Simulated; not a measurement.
Species: the neptunium ion Np76+. Configuration: [Ne] 3s2 3p4 3d1 (not the ground configuration). All-electron calculation, scalar-relativistic Kohn-Sham, r2SCAN, spin-polarised, spherical densities, finite nucleus; open shells are filled with parallel spins first (spin-orbit coupling, left out, can overturn this in heavy ions); meta-GGA in the generalised Kohn-Sham scheme; Fermi nuclear charge, rms radius 5.7436 fm. Program: a radial shooting solver on a logarithmic mesh with Libxc functionals.

Radial electron density D(r) = 4 pi r^2 rho(r):

```
   r/bohr * D(r) (the largest magnitude, 165, reaches the edge; | marks zero)
 0.001717 |              *
 0.001936 |                *
 0.002165 |                  *
 0.002442 |                     *
 0.002731 |                        *
 0.003079 |                          *
 0.003444 |                             *
 0.003883 |                                *
 0.004343 |                                   *
 0.004897 |                                     *
 0.005477 |                                        *
 0.006176 |                                          *
 0.006908 |                                           *
 0.007788 |                                            *
 0.008711 |                                            *
 0.009822 |                                           *
  0.01099 |                                          *
  0.01239 |                                        *
  0.01385 |                                       *
  0.01562 |                                     *
  0.01747 |                                     *
   0.0197 |                                     *
  0.02204 |                                       *
  0.02484 |                                          *
  0.02779 |                                              *
  0.03133 |                                                  *
  0.03505 |                                                     *
  0.03951 |                                                      *
   0.0442 |                                                     *
  0.04983 |                                                 *
  0.05574 |                                           *
  0.06284 |                                   *
  0.07029 |                            *
  0.07925 |                       *
  0.08864 |                     *
  0.09995 |                     *
   0.1118 |                     *
    0.126 |                     *
    0.141 |                    *
    0.159 |                *
   0.1778 |           *
   0.2005 |      *
   0.2242 |   *
   0.2528 | *
   0.2828 |*
   0.3188 *
   0.3566 *
   0.4021 *
   0.4497 *
   0.5071 *
```

D(r) has 3 maxima, at r = 0.00830, 0.0395, 0.118 bohr, and minima at 0.0178, 0.0945 bohr, inside which lie 1.90, 10.74 electrons.

The calculation behind this took 0.14 s (wall time) on one thread (processor not recorded).
